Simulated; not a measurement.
Values are calculated unless marked as measured or tabulated.
Isoelectronic series with 18 electrons, all held in the configuration [Ar], which need not be the ground one along the series. Code: a radial shooting solver on a logarithmic mesh with Libxc functionals. Model: scalar-relativistic Kohn-Sham, BLYP, spin-polarised, spherical densities, point nucleus. Total energies (hartree) and orbital eigenvalues (eV):

ion     E (hartree)         3p         3s
Er50+   -10707.2369  -4662.249  -4991.913
Ta55+   -12548.2957  -5582.762  -6002.111
Pt60+   -14568.7201  -6593.030  -7126.760
Bi65+   -16780.9813  -7695.568  -8375.170
Ra70+   -19200.3245  -8893.148  -9758.882
Np75+   -21845.7026  -10188.82  -11292.43
Cf80+   -24741.1950  -11585.93  -12994.49
Lr85+   -27918.2654  -13088.12  -14889.72
Hs90+   -31419.5636  -14699.33  -17011.84
Og100+  -39669.6587  -18266.01  -22155.32

Run times: 10 timed runs behind this needed 0.11 to 0.14 s of wall time each (median 0.11 s), on one thread (processor not recorded).
